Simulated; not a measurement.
Species: Se+. Configuration: [Ar] 3d10 4s2 4p3.

Method: Dirac Kohn-Sham, PBEsol, spin-unpolarised, spherical densities, point nucleus; open shells are shared between the two j in proportion to 2j + 1; speed of light set to 1370.36 atomic units (10 times the physical value, a model run); computed with a radial shooting solver on a logarithmic mesh with Libxc functionals.

Energy parts (hartree):
total: -2399.42599
kinetic: 2398.38660
electron-nucleus: -5728.59474
Hartree: 1015.57464
exchange-correlation: -84.79250

Orbitals (lengths in bohr, moments of r in powers of bohr):
orbital  occ.  eigenvalue (hartree)   <1/r>     <r^2>
1s1/2       2             -452.1754   33.49  0.002713
2s1/2       2             -57.75721   7.402   0.04713
2p1/2       2             -51.91607   7.381   0.03650
2p3/2       4             -51.90128   7.379   0.03652
3s1/2       2              -7.94998   2.425    0.3944
3p1/2       2              -5.94237   2.311    0.4144
3p3/2       4              -5.94031   2.310    0.4145
3d3/2       4              -2.38581   2.038    0.4916
3d5/2       6              -2.38548   2.038    0.4917
4s1/2       2              -0.96469  0.7435     3.589
4p1/2       1              -0.56725  0.6149     5.211
4p3/2       2              -0.56709  0.6148     5.213

The highest occupied level is 4p3/2 at -15.431 eV. The density falls to 0.001 e/bohr^3 at r = 3.91 bohr.

The run behind this took 0.12 s of wall time on one thread (processor not recorded).
